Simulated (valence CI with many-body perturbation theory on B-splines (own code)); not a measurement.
Values are calculated unless marked as measured or tabulated.
## Rg⁶⁺: what the settings do

Method: valence CI with perturbative core correlation (CI+MBPT): five valence electrons over a frozen Dirac-Fock core [Rn] 5f14, a basis of 6 s, 6 p, 5 d, 5 f, 1 g functions for each j, with the one-electron correlation potential Σ1 (screened to all orders), the two-electron term Σ2, the three-electron term Σ3, Breit, model QED; selected single and double excitations, second order for the rest, scaled by the run's own slope (own B-spline code, finite nucleus).

No measured levels were compared; by estimate terms of the open shell hold to 2 to 4 % of their energy, and close levels can change places; different configurations can be misplaced against each other by 1,000 to 8,000 cm⁻¹. Among the levels kept, up to 670 cm⁻¹ of a level comes from second order outside the variational space, and about a tenth of that is noise between levels of different J, which matters for small intervals. Only levels of the ground parity were solved; by the run's estimate the other parity begins above the list, which can be wrong where configurations are misplaced. The start configuration was taken from a lighter ion of the sequence.

The reference run has the lowest level (6d3/2^4 6d5/2) J=5/2 and an ionisation energy of 82.2492 eV. Its largest variational space holds 10000 state functions.

Levels are named by their leading jj configuration (3d3/2^4 stands for four electrons in 3d with j = 3/2), which in mixed levels can hold well under half, so a name can repeat and another be missing. Letters in brackets count levels of one name in rising energy.

Changed runs:
A. lowest core n in screening and Σ2 5 → 1
B. Davidson tolerance 2e-05 → 0.001
C. size limit of the variational space 10000 → 1500; second order for the rest on → off
D. Davidson tolerance 2e-05 → 0.03 (bad on purpose)

Excitation energies of the reference run in cm⁻¹, and shifts in cm⁻¹:

```csv
Level,Reference,B,C,D
(6d3/2^3 6d5/2^2) J=5/2 [a],19736,0,+292,-10
(6d3/2^3 6d5/2^2) J=7/2 [a],30679,0,+508,-18
(6d3/2^3 6d5/2^2) J=3/2 [a],30810,+0.2,+116,-0.2
(6d3/2^3 6d5/2^2) J=1/2,33775,+0.1,-1115,+28
(6d3/2^3 6d5/2^2) J=11/2,33980,+0.3,+38,+16
(6d3/2^3 6d5/2^2) J=9/2,36311,-0.1,+1109,-17
(6d3/2^3 6d5/2^2) J=5/2 [b],36342,-0.1,+707,-28
(6d3/2^3 6d5/2^2) J=7/2 [b],42784,0,+815,-28
(6d3/2^4 7s) J=1/2,48786,+0.2,-1095,+27
(6d3/2^2 6d5/2^3) J=5/2 [a],49826,-0.1,+763,-35
(6d3/2^3 6d5/2^2) J=3/2 [b],50616,+0.1,+452,-20
(6d3/2^2 6d5/2^3) J=7/2 [a],55738,0,+370,-24
Ionisation energy (eV),82.2492,0,-0.3558,+0.0059
```

Run A: It gave no result. The program said: "min() iterable argument is empty".

Time and hardware: 5 timed runs behind this (1 unconverged or failed) lasted 2 to 6.9 min of wall time each (median 3.3 min), on one thread of Arm Neoverse N1. The hosts were shared with other jobs, which can slow a run.
